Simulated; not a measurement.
These are the eigenvalues of the occupied orbitals of an atom or ion with whole-number occupations (hartree). Calculated with a radial shooting solver on a logarithmic mesh with Libxc functionals: scalar-relativistic Kohn-Sham, r2SCAN, spin-polarised, spherical densities, finite nucleus; meta-GGA in the generalised Kohn-Sham scheme; Fermi nuclear charge, rms radius of each element as measured or else 0.836 A^(1/3) + 0.57 fm.

| orbital | eigenvalue |
|---|---|
| 1s up | -4265.212 |
| 1s down | -4265.210 |
| 2s up | -799.2033 |
| 2s down | -799.2024 |
| 2p up | -664.3915 |
| 2p down | -664.3897 |
| 3s up | -202.6369 |
| 3s down | -202.6189 |
| 3p up | -165.0704 |
| 3p down | -165.0515 |
| 3d up | -132.2953 |
| 3d down | -132.2804 |
| 4s up | -52.25052 |
| 4s down | -52.23958 |
| 4p up | -39.93141 |
| 4p down | -39.92341 |
| 4d up | -27.43688 |
| 4d down | -27.42736 |
| 4f up | -14.21724 |
| 4f down | -14.19988 |
| 5s up | -11.97495 |
| 5s down | -11.91645 |
| 5p up | -8.19438 |
| 5p down | -8.11481 |
| 5d up | -4.16068 |
| 5d down | -4.05555 |
| 6s up | -2.29908 |
| 6s down | -2.15833 |
| 6p up | -1.38821 |
| 6p down | -1.25755 |
| 5f up | -0.60097 |
| 6d up | -0.53970 |

Which element is it, and in what charge state? The configuration may be excited. Open shells, if any, are filled with parallel spins first.

Answer. Z = 92, uranium, charge +2: U2+ in [Hg] 5f4 6p5 6d1. The list shows which subshells hold electrons but not how many an open one holds; the 1s level, -4265.2 hartree, gives Z - s = 92.4 by -(Z - s)^2/2, which with screening and relativity narrows Z to a few neighbours, and the depths of the outer levels then fix element, charge and occupations together.

The run behind this took 0.31 s on one thread (processor not recorded).
